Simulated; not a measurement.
Results of a calculation; reference values are marked as such.
The protactinium ion Pa60+, 31 electrons, occupied as [Ar] 3d10 4s2 7f1 (not the ground configuration).

Code: a radial shooting solver on a logarithmic mesh with Libxc functionals. Model: scalar-relativistic Kohn-Sham, LDA (Slater exchange, Perdew-Wang correlation), spin-unpolarised, spherical densities, finite nucleus; Fermi nuclear charge, rms radius 5.6995 fm.

Energy parts (eV):
part                       energy
total                  -654437.28
kinetic                 777952.34
electron-nucleus      -1528523.06
Hartree                 104391.95
exchange-correlation     -8258.51

Orbitals (lengths in bohr, moments of r in powers of bohr; <r^-3> diverges for s and p1/2; r(max) is where P^2 peaks):
| orbital | occ. | eigenvalue (eV) | <r^-3> | <r^2> | r(max) |
|---|---|---|---|---|---|
| 1s | 2 | -116528.7 | - | 0.0002704 | 0.008297 |
| 2s | 2 | -24660.46 | - | 0.004028 | 0.04911 |
| 2p | 6 | -21197.44 | 45550 | 0.003570 | 0.04178 |
| 3s | 2 | -8741.456 | - | 0.02494 | 0.1377 |
| 3p | 6 | -7765.192 | 11540 | 0.02624 | 0.1396 |
| 3d | 10 | -6941.532 | 1307 | 0.02146 | 0.1133 |
| 4s | 2 | -4326.931 | - | 0.09478 | 0.2883 |
| 7f | 1 | -1062.739 | 21.60 | 1.277 | 1.187 |

The highest occupied level is 7f at -1062.7 eV. Summed over all electrons, <r^2> = 1.918 bohr^2, which gives a Langevin (diamagnetic) susceptibility term of -1.52 x 10^-6 cm^3/mol. The density falls to 0.001 e/bohr^3 at r = 1.84 bohr.

The calculation behind this took 0.09 s of wall time on one thread (processor not recorded).
